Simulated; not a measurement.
All-electron atom: Th XXIV in [Kr] 4d10 4f14 5s2 5p5. Method: Dirac Kohn-Sham, LB94 model potential, spin-unpolarised, spherical densities, finite nucleus; open shells fill j = l - 1/2 first; Fermi nuclear charge, rms radius 5.7848 fm; computed with a radial shooting solver on a logarithmic mesh with Libxc functionals.

Normalised radial functions P(r) = r R(r) (large component), r in bohr:

r	4f5/2	4f7/2	5p3/2
0.001406	0.0000	0.0000	0.0058
0.001831	0.0000	0.0000	0.0093
0.002384	0.0000	0.0000	0.0149
0.003104	0.0000	0.0000	0.0237
0.004042	0.0000	0.0000	0.0374
0.005263	0.0000	0.0000	0.0582
0.006853	0.0001	0.0001	0.0889
0.008923	0.0003	0.0002	0.1326
0.01162	0.0007	0.0005	0.1916
0.01513	0.0017	0.0013	0.2652
0.0197	0.0041	0.0035	0.3458
0.02565	0.0101	0.0087	0.4137
0.0334	0.0237	0.0210	0.4330
0.04349	0.0539	0.0489	0.3554
0.05664	0.1165	0.1077	0.1423
0.07375	0.2367	0.2223	-0.1879
0.09603	0.4448	0.4234	-0.5072
0.125	0.7603	0.7322	-0.5858
0.1628	1.1579	1.1268	-0.2404
0.212	1.5347	1.5081	0.4093
0.2761	1.7340	1.7205	0.8516
0.3595	1.6373	1.6409	0.5639
0.4681	1.2556	1.2721	-0.3891
0.6095	0.7477	0.7667	-1.2639
0.7936	0.3245	0.3375	-1.3707
1.033	0.0933	0.0986	-0.8209
1.346	0.0154	0.0166	-0.2691
1.752	0.0012	0.0014	-0.0431
2.282	0.0000	0.0000	-0.0028

4f5/2: eigenvalue -874.31 eV, 0 radial nodes, <r> = 0.359 bohr, 90 % of the charge inside 0.555 bohr. 4f7/2: eigenvalue -864.23 eV, 0 radial nodes, <r> = 0.364 bohr, 90 % of the charge inside 0.562 bohr. 5p3/2: eigenvalue -667.95 eV, 3 radial nodes at r = 0.0640, 0.181, 0.425 bohr, <r> = 0.734 bohr, 90 % of the charge inside 1.03 bohr.

The calculation behind this took 0.15 s on one thread (processor not recorded).
